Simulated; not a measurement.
Final energies of [W(O)3]+ in kcal/mol relative to the state "doublet", each level at its own relaxed geometry (unnamed code in def2-TZVP with def2 ECPs; the program runs unrestricted). These are local relaxations, not a global search.

The multiplicity alone is fixed; the levels may sit in different spatial states of the open shells.

The structure taken as zero, at PBE0/def2-TZVP with def2 ECPs:

```xyz
4

W     -0.1908    -0.4370    -0.2924
O      1.4542    -0.1770    -0.5173
O     -0.3956    -0.6264     1.3650
O     -0.8679     1.2404    -0.5553
```
Charge +1, spin multiplicity 2.

```json
[
 {"state": "quartet", "ends at PBE0 as": "bonds of the start, pyramidal, angles summing to 348° (Cs)", "PBE": "59.5", "r2SCAN": "50.4", "B3LYP (VWN5)": "48.5", "PBE0": "49.1"},
 {"state": "doublet", "ends at PBE0 as": "bonds of the start, pyramidal, angles summing to 309° (Cs)", "PBE": "0.0", "r2SCAN": "0.0", "B3LYP (VWN5)": "0.0", "PBE0": "0.0"}
]
```

Spin–orbit coupling is left out, which matters for heavy atoms.
